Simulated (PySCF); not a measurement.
# Dipole polarisabilities along the 6p block, charge +2

Calculated with PySCF 2.14 for the ground configurations, without spin-orbit coupling: coupled response for Hartree-Fock and DFT, finite fields for MP2 and CCSD(T), with Pb 5s2 5p6 5d10; Bi 5s2 5p6 5d10; Po 5s2 5p6 5d10; At 5s2 5p6 5d10; Rn 5s2 5p6 5d10 frozen. Mean α in bohr³, C₆ of like pairs in atomic units.

| species | α UHF | α PBE | α PBE0 | α MP2 | α CCSD(T) | C₆ UHF | C₆ PBE | C₆ PBE0 |
| --- | --- | --- | --- | --- | --- | --- | --- | --- |
| Tl²⁺ [Xe] 4f14 5d10 6s1 (aug-cc-pwCVDZ-PP with ECP60MDF, ECP) | 14.01 | 11.26 | 11.70 | n/a | n/a | 78.51 | 64.60 | 66.75 |
| Pb²⁺ [Xe] 4f14 5d10 6s2 (aug-cc-pwCVDZ-PP with ECP60MDF, ECP) | 15.25 | 12.78 | 13.26 | 14.87 | 14.71 | 99.39 | 81.37 | 84.84 |
| Bi²⁺ [Xe] 4f14 5d10 6s2 6p1 (aug-cc-pwCVDZ-PP with ECP60MDF, ECP) | 16.82 | 15.81 | 15.89 | 16.56 | 16.41 | 121.4 | 110.8 | 112.1 |
| Po²⁺ [Xe] 4f14 5d10 6s2 6p2 (aug-cc-pwCVDZ-PP with ECP60MDF, ECP) | 16.80 | 16.50 | 16.42 | 16.58 | 16.49 | 130.6 | 125.7 | 125.5 |
| At²⁺ [Xe] 4f14 5d10 6s2 6p3 (aug-cc-pwCVDZ-PP with ECP60MDF, ECP) | 16.05 | 16.11 | 15.94 | 15.84 | 15.81 | 131.1 | 130.1 | 128.8 |
| Rn²⁺ [Xe] 4f14 5d10 6s2 6p4 (aug-cc-pwCVDZ-PP with ECP60MDF, ECP) | 15.44 | 15.69 | 15.50 | 15.37 | 15.39 | 131.0 | 132.5 | 130.9 |
